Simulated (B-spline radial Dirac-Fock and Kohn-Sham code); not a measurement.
# Form factor and incoherent scattering function of Es³⁺

System: Es³⁺, 1s2 2s2 2p6 3s2 3p6 3d10 4s2 4p6 4d10 4f14 5s2 5p6 5d10 5f8 6s2 6p6 6d2 (an excited configuration).

Level of theory: configuration-average Dirac-Fock orbitals; an atomic code on a B-spline grid. f₀ is the Fourier transform of the spherical electron density, S the Waller-Hartree incoherent function, and s = sin θ/λ.

```csv
s (Å⁻¹),f₀,S
0,96.000,0.000
0.04,95.373,0.670
0.05,95.027,1.030
0.06,94.610,1.453
0.07,94.127,1.932
0.09,92.977,3.023
0.12,90.862,4.868
0.15,88.396,6.808
0.18,85.707,8.729
0.23,81.019,11.780
0.29,75.478,15.196
0.36,69.536,18.925
0.45,62.937,23.305
0.57,55.746,28.378
0.71,49.036,33.572
0.89,42.231,39.522
1.12,35.598,46.088
1.4,29.413,52.482
1.76,23.213,58.444
2.2,17.941,64.119
2.76,14.285,70.168
3.45,11.791,75.920
4.33,9.110,80.756
```

f₀ starts at the number of electrons, 96, and has fallen to half at s ≈ 0.74 Å⁻¹. The sum of ⟨r²⟩ over the electrons is 53.86 bohr².

Values without a named source are computed, but for edge energies of neutral atoms, which are taken from tables.
